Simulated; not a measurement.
A structure relaxed at PBE-D4/def2-SVP, charge 0, sextet:

```xyz
41

C     3.3837   -0.4132   -1.3054
C     0.0620    3.5875   -1.4022
C     0.2672   -0.7860    2.0432
C    -0.3611   -1.9210    2.8182
C     0.4326    0.4838    2.6836
C     0.9081    1.6146    2.0146
C     1.0681    2.9325    2.7929
C    -0.5721   -2.0644   -2.0859
C    -0.2084   -3.3569   -2.7831
C    -1.8422   -1.9676   -1.4395
C    -2.2896   -0.8371   -0.7434
C    -3.6461   -0.9142   -0.0158
F     2.3454    3.3698    2.7197
F     0.7404    2.8316    4.0992
F     0.2789    3.8962    2.2486
F    -3.4405   -0.9171    1.3289
F    -4.3595   -2.0221   -0.3176
F    -4.4078    0.1598   -0.3052
Mn    0.4273    0.4095   -0.7273
O     2.5721    0.7651   -1.2886
O    -0.3401    2.2540   -1.7275
O     0.5805   -1.0131    0.8324
O     1.2299    1.7168    0.7782
O     0.3036   -1.1419   -2.1077
O    -1.6945    0.2811   -0.5828
H     2.7402    1.2715   -0.4617
H     4.4515   -0.1623   -1.4838
H     3.0128   -1.0451   -2.1336
H     3.2888   -0.9893   -0.3589
H    -1.2777    2.1083   -1.4757
H    -0.5349    4.3306   -1.9730
H     1.1221    3.6861   -1.7028
H    -0.0109    3.7911   -0.3140
H     0.0786   -2.8842    2.4963
H    -1.4422   -1.9487    2.5623
H    -0.2690   -1.8007    3.9140
H     0.1657    0.5795    3.7431
H     0.5597   -3.8811   -2.1771
H     0.2556   -3.1312   -3.7627
H    -1.0701   -4.0343   -2.9209
H    -2.5085   -2.8378   -1.4789
```

Task: Give its formula, name or SMILES.

Result: cis-Mn(MeOH)2(tfac)2 (C₁₂H₁₆F₆MnO₆).

Task: Summarise the bond lengths by kind (pairs closer than 1.2 times the sum of covalent radii, bridged metal pairs left out).

Result: 8 × C–C 1.40 to 1.54 Å; 6 × C–F 1.35 to 1.36 Å; 6 × C–O 1.27 to 1.43 Å; 6 × Mn–O 2.08 to 2.25 Å; 14 × C–H 1.10 to 1.11 Å; 2 × H–O 0.98 Å. The metal has 6 neighbours: O 2.25 Å, O 2.23 Å, O 2.12 Å, O 2.15 Å, O 2.08 Å, O 2.13 Å.

Single mean-field runs in def2-SVP are fitted with def2-universal-jkfit. The relaxation made no stability test and no search for a lower SCF solution. No other spin state of charge 0 was run.

Run time: the PBE-D4/def2-SVP relaxation behind this (41 atoms in its input) took 2.1 min of wall time on one NVIDIA H100 GPU, with 4 threads of AMD EPYC 7R13. The command was `dft run in.yaml --threads 4 --pin off --events-out ev --progress --plain --max-ram 46080MiB --backend cuda --devices 0, --max-vram 37GiB`. The host and GPU were shared with other jobs. The program was a development build.
